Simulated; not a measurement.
`[CH3][GeH2][C]#N` + H₂S → `N#[C][GeH2][SH]` + CH₄ at 298.15 K and 1 bar (ligand exchange at a Ge–C bond).

Gas-phase electronic energies from the program, PBE0-D4/def2-TZVP geometries. CCSD(T)/CBS adds triple-zeta CCSD(T) − MP2 to the extrapolated MP2 energy (def2 sets, frozen cores). This one scheme is used for every species. For Ge outer-core shells are correlated without core-valence functions, which leaves a few kJ/mol of doubt a bond. Scalar relativity is left out up to krypton. Each species was taken in one conformer, which may not be the lowest.

```csv
species,CCSD(T)/CBS energy (Eh),H − E (kJ/mol),S (J/(mol·K))
`[CH3][GeH2][C]#N`,-2209.91781,178.1,326.7
H₂S,-398.97279,49.9,205.7
`N#[C][GeH2][SH]`,-2568.44773,106.9,334.1
CH₄,-40.46206,127.4,186.2
```

H − E and S are ideal-gas, rigid-rotor, harmonic terms from PBE0-D4/def2-TZVP, for one conformer and one mirror image of each species. 1 Eh = 2625.50 kJ/mol, R = 8.31446 J/(mol·K).

Q: By hand: ΔE, ΔH, ΔS and ΔG.

A: ΔE = (-2568.44773) + (-40.46206) − (-2209.91781) − (-398.97279) = -0.01919 Eh = -50.4 kJ/mol. Δ(H − E) = 106.9 + 127.4 − 178.1 − 49.9 = 6.3, so ΔH = -44.1 kJ/mol. ΔS = 334.1 + 186.2 − 326.7 − 205.7 = -12.1 J/(mol·K). ΔG = -44.1 − 298.15 × (-12.1)/1000 = -40.5 kJ/mol.

Q: By hand: the equilibrium constant, and the temperature at which ΔG would vanish if ΔH and ΔS stayed fixed.

A: log₁₀ K = −ΔG/(RT ln 10) = 7.1. ΔG = 0 at ΔH/ΔS = 3645 K, far beyond where these terms or the molecules hold.

The number of gas molecules stays the same, so ΔS is small and ΔH decides. A doubt of 5 kJ/mol in ΔE shifts log₁₀ K by 0.9 here. Other conformers and mirror images would add mixing entropy, several J/(mol·K) or more a flexible species. These are equilibria of isolated gas molecules and say nothing of rates. Largest T1 diagnostic: 0.012 (customary marks: 0.02 for closed shells, 0.045 for open ones).

Wall-clock times of runs on species here (3 to 9 atoms): PBE0-D4/def2-TZVP relaxation (4 runs), 0.6 to 23 s each; PBE0-D4/def2-TZVP vibrational analysis (4 runs), 1.7 s to 4.5 min each. They ran on 2 threads of Intel Xeon 6975P-C (where recorded). Some hosts were shared, and the program was a development build.
